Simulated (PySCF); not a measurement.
Gas-phase reaction: 2 GeO2 + 6 HF = 2 GeH2F2 + F2 + 2 HO2

Method: PySCF energies (xtb for GFN2) plus ideal-gas RRHO corrections (1 bar). † marks an energy on the PBE0/def2-TZVP geometry and frequencies; other levels use their own. CCSD(T) freezes the core. Open shells (unrestricted): HO2 (multiplicity 2); the rest are closed-shell singlets. GFN2 has no spin-polarisation term. Ge: all electrons, no relativistic terms. GeO2, GeH2F2: computed as isolated molecules; such fragments, hydroxides, amides, oligomers or adducts are transient or little studied in the gas. CCSD(T) isn't extrapolated to the basis-set limit; its ΔH°(298 K) is 548.8 kJ in def2-SVP and 674.2 kJ in def2-TZVPP. The harmonic model lacks anharmonicity and excited electronic states, which grow with temperature; levels with a mode under 35 cm⁻¹ are left out. Warning, large T1 diagnostic: GeO2 (CCSD(T)/def2-TZVPP†).

```csv
level,"ΔE electronic, kJ","ΔH°(298 K), kJ","ΔS°(298 K), J/K","ΔG°(2500 K), kJ"
CCSD(T)/def2-TZVPP†,683,674,-317,1479
GFN2-xTB,602,587,-308,1339
HF/def2-TZVP†,372,363,-317,1168
PBE/def2-TZVP†,615,605,-317,1410
PBE0/def2-SVP†,423,414,-317,1218
r2SCAN/def2-TZVP†,569,560,-317,1364
ωB97M-V/def2-TZVP†,567,557,-317,1362
ωB97X-V/def2-TZVP†,517,507,-317,1312
```
ΔH° is lowest at HF/def2-TZVP† and highest at CCSD(T)/def2-TZVPP†. No reference value is set beside these.
